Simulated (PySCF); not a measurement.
Compound: trans-Sn(OMe2)2F4, C4H12F4O2Sn.
Cartesian coordinates in Å at the PBE0-D3(BJ)/def2-SVP level; atoms count from 1:
```
atom  x, y, z in Å
Sn1   -0.0095    0.0015   -0.0030
O2     0.1474    0.1825    2.1796
C3    -0.4564    1.3137    2.7947
C4     1.3221   -0.3210    2.8033
H5    -1.3750    1.5230    2.2350
H6     0.2156    2.1839    2.7485
H7    -0.6987    1.0645    3.8390
H8     2.1289    0.4269    2.7689
H9     1.0864   -0.5897    3.8441
H10    1.6197   -1.2132    2.2409
O11   -0.1606   -0.1869   -2.1860
C12   -1.3304    0.3164   -2.8182
C13    0.4429   -1.3227   -2.7923
H14   -1.6311    1.2106   -2.2606
H15   -2.1384   -0.4303   -2.7877
H16   -1.0876    0.5826   -3.8582
H17   -0.2384   -2.1864   -2.7586
H18    0.7045   -1.0756   -3.8324
H19    1.3493   -1.5415   -2.2167
F20    1.9336    0.0237   -0.1293
F21   -1.9538   -0.0235    0.1062
F22   -0.0944    1.9425   -0.1289
F23    0.0787   -1.9391    0.1339
```

Computed with PySCF 2.14.0, density-fitted response routines, TDDFT wB97X-D/def2-SVPD, vertical, gas phase, core orbitals frozen in the response, def2 core potentials past Kr. Spin–orbit coupling is left out.

Transition dipole moments from the ground state, in atomic units and in the frame of the coordinates above (overall signs are arbitrary), for the states with f of 0.002 or more among the lowest 9:

| state | E (eV) | μx | μy | μz |
| --- | --- | --- | --- | --- |
| S3 | 7.469 | -0.035 | -0.038 | -0.360 |
| S5 | 7.828 | -0.371 | -0.358 | 0.149 |
| S7 | 7.885 | -0.337 | 0.352 | -0.013 |
| S9 | 8.279 | 0.137 | 0.155 | 0.919 |

(1) Work out the oscillator strengths.

(2) The point group is C2h. Which irreducible representation does each state belong to?

(3) Which bond between heavy atoms lies closest to the direction of the S9 transition dipole?

(4) What angle do the transition dipoles of S5 and S7 make?

(5) What peak molar absorption coefficient would the strongest computed level give as a lone Gaussian band 0.5 eV wide at half height?

Results:

(1) f = (2/3) ΔE |μ|² with ΔE in hartree (27.2114 eV).

| state | \|μ\|² (au) | \|μ\| (D) | f |
| --- | --- | --- | --- |
| S3 | 0.132 | 0.92 | 0.024 |
| S5 | 0.288 | 1.36 | 0.055 |
| S7 | 0.238 | 1.24 | 0.046 |
| S9 | 0.888 | 2.39 | 0.180 |

(2) Polarised along the twofold axis, so Au: S7. Polarised across the twofold axis, so Bu: S3, S5 and S9.

(3) Sn1–O11 and Sn1–O2, at 6° from it; next O11–C12, O2–C3, O2–C4 and O11–C13 at 60°.

(4) |cos θ| = |μa·μb| / (|μa| |μb|) = 0.01, so θ ≈ 89° (taken between 0 and 90°, since the signs are arbitrary).

(5) ε(max) = 2.175×10⁸ f / FWHM, with the width in cm⁻¹. S9: 2.175×10⁸ × 0.1800 / 4033 ≈ 9700 L mol⁻¹ cm⁻¹.

Run time: the TDDFT wB97X-D/def2-SVPD run behind this (23 atoms in its input) took 1.7 min (wall time) on 2 threads of Intel Xeon 6975P-C, with a peak memory of 2.6 GiB. The host was shared with other jobs, which can slow a run.
